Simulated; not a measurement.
All-electron atom: Cm XCI in [He] 2s2 2p2. Method: scalar-relativistic Kohn-Sham, PBE, spin-unpolarised, spherical densities, point nucleus; computed with a radial shooting solver on a logarithmic mesh with Libxc functionals.

Normalised radial functions P(r) = r R(r), r in bohr:

```
   r/bohr * 2p (the largest magnitude, 4.38, reaches the edge; | marks zero)
0.0009808 |*
 0.001217 |*
 0.001499 |*
  0.00186 | *
  0.00229 | *
 0.002842 |  *
   0.0035 |   *
 0.004343 |     *
 0.005348 |       *
 0.006637 |          *
 0.008171 |              *
  0.01014 |                   *
  0.01249 |                        *
   0.0155 |                               *
  0.01908 |                                      *
  0.02368 |                                             *
  0.02916 |                                                   *
  0.03618 |                                                      *
  0.04455 |                                                     *
  0.05485 |                                               *
  0.06808 |                                     *
  0.08382 |                          *
    0.104 |              *
   0.1281 |      *
    0.159 | *
   0.1957 |*
   0.2429 *
   0.2991 *
   0.3712 *
```

2p: eigenvalue -30677 eV, 0 radial nodes, <r> = 0.0488 bohr, 90 % of the charge inside 0.0795 bohr.

Time and hardware: the calculation behind this needed 0.06 s on one thread (processor not recorded).
